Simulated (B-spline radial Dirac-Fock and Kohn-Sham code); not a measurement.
**Electron momentum distribution of Pa⁹⁺: Compton profiles**

System: protactinium as Pa⁹⁺, configuration [Xe] 4f14 5d10 6s2 6p2.

Input file task.json (cfg lists n, l and occupation; rrms is the nuclear radius in fm):

```json
{"items": [{
  "Z": 91,
  "q": 9,
  "cfg": [[1, 0, 2], [2, 0, 2], [2, 1, 6], [3, 0, 2], [3, 1, 6], [3, 2, 10], [4, 0, 2], [4, 1, 6], [4, 2, 10], [4, 3, 14], [5, 0, 2], [5, 1, 6], [5, 2, 10], [6, 0, 2], [6, 1, 2]],
  "A": 231,
  "rrms": 5.6995,
  "do": ["scatter"],
  "s": [0.0, 0.09, 0.11, 0.13, 0.16, 0.19, 0.22, 0.27, 0.32, 0.38, 0.46, 0.55, 0.65, 0.78, 0.93, 1.12, 1.34, 1.6, 1.91, 2.28, 2.73, 3.26, 3.9],
  "pz": [0, 0.1, 0.14, 0.21, 0.3, 0.44, 0.64, 0.92, 1.3, 1.9, 2.8, 4.0, 5.8, 8.5, 12.0, 18.0, 26.0, 37.0, 54.0, 78.0, 110.0],
  "hv_scatter": [1000, 8047.8, 17479.3, 20000, 30000, 50000, 200000, 500000]
}]}
```

Launch: `python xray_run.py task.json out`

Level of theory: the impulse approximation on configuration-average Dirac-Fock orbitals; a radial finite-basis atomic code. pz is in atomic units of momentum; subshell profiles are per electron, for a selection of subshells; open shells are spread over both j values by their weights.

```
  pz   J total   J 4d5/2   J 4f5/2   J 6p1/2   J 6p3/2
   0     7.362    0.0617    0.0482     0.326     0.351
0.14     7.335    0.0617    0.0482     0.325     0.351
0.21     7.301    0.0617    0.0482     0.325     0.350
 0.3     7.238    0.0617    0.0482     0.324     0.349
0.44     7.102    0.0617    0.0482     0.320     0.343
0.64     6.841    0.0617    0.0482     0.303     0.320
0.92     6.403    0.0617    0.0482     0.254     0.256
 1.3     5.816    0.0616    0.0482     0.159     0.143
 1.9     5.075    0.0616    0.0482    0.0498    0.0416
 2.8     4.019    0.0608    0.0481    0.0266    0.0294
   4     2.888    0.0573    0.0473    0.0143    0.0106
 5.8     2.136    0.0442    0.0428   0.00284   0.00306
 8.5     1.382    0.0195    0.0295   0.00192   0.00148
  12    0.7838   0.00453    0.0138  0.000357  0.000316
  18    0.3734   0.00240   0.00290  0.000223  0.000189
  26    0.1704   0.00139  0.000360  4.29e-05  2.78e-05
  37   0.07159  0.000326  2.78e-05  1.54e-05  1.97e-05
  54   0.02561  3.30e-05  1.10e-06  9.98e-06  8.08e-06
  78  0.009173  2.18e-06    < 1e-6  2.87e-06  1.50e-06
 110  0.003369    < 1e-6    < 1e-6    < 1e-6    < 1e-6
```

J(0) = 7.362. The 6s1/2 subshell gives the largest part, 13 %.

Mean momentum ⟨p⟩ by subshell (a.u.): 1s1/2 109, 2s1/2 38.8, 2p1/2 50.3, 2p3/2 40.8, 3s1/2 19.2, 3p1/2 22.9, 3p3/2 20.0, 3d3/2 24.1, 3d5/2 23.2, 4s1/2 10.3, 4p1/2 11.6, 4p3/2 10.4, 4d3/2 11.7, 4d5/2 11.3, 4f5/2 12.3, 4f7/2 12.1, 5s1/2 5.08, 5p1/2 5.46, 5p3/2 4.93, 5d3/2 5.06, 5d5/2 4.90, 6s1/2 2.55, 6p1/2 2.66, 6p3/2 2.45.

Values without a named source are computed, but for edge energies of neutral atoms, which are taken from tables.
